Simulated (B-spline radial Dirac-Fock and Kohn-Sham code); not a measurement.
# Diagram lines of Rn

System: the free radon atom, configuration 1s2 2s2 2p6 3s2 3p6 3d10 4s2 4p6 4d10 4f14 5s2 5p6 5d10 6s2 6p6.

Model: relaxed Dirac-Fock hole states (ΔSCF) with Breit and QED corrections and a finite nucleus. Program: an atomic code on a B-spline grid. A line energy is the difference of two single-hole energies; the list is a selection of electric-dipole transitions between resolved j subshells. Correlation energy is missing from these numbers.

| line | energy (eV) | wavelength (Å) | tabulated (eV) | difference (eV) |
| --- | --- | --- | --- | --- |
| K-P3 | 98388.2 | 0.12602 | – | – |
| K-P2 | 98384.2 | 0.12602 | – | – |
| K-O3 | 98262.2 | 0.12618 | – | – |
| K-O2 | 98229.7 | 0.12622 | – | – |
| Kβ2' | 97594.1 | 0.12704 | 97607.0 | -12.9 |
| Kβ2'' | 97436.8 | 0.12725 | 97453.0 | -16.2 |
| Kβ1 | 94854.8 | 0.13071 | 94868.0 | -13.2 |
| Kβ3 | 94233.9 | 0.13157 | 94247.0 | -13.1 |
| Kα1 | 83780.4 | 0.14799 | 83787.0 | -6.6 |
| Kα2 | 81061.5 | 0.15295 | 81069.0 | -7.5 |
| L1-P3 | 18051.5 | 0.68683 | – | – |
| L1-P2 | 18047.6 | 0.68698 | – | – |

The tabulated energies are for the element in its standard state (xraylib 4.2 line table). The largest relative deviation is 0.02 %.

Values without a named source are computed, but for edge energies of neutral atoms, which are taken from tables.
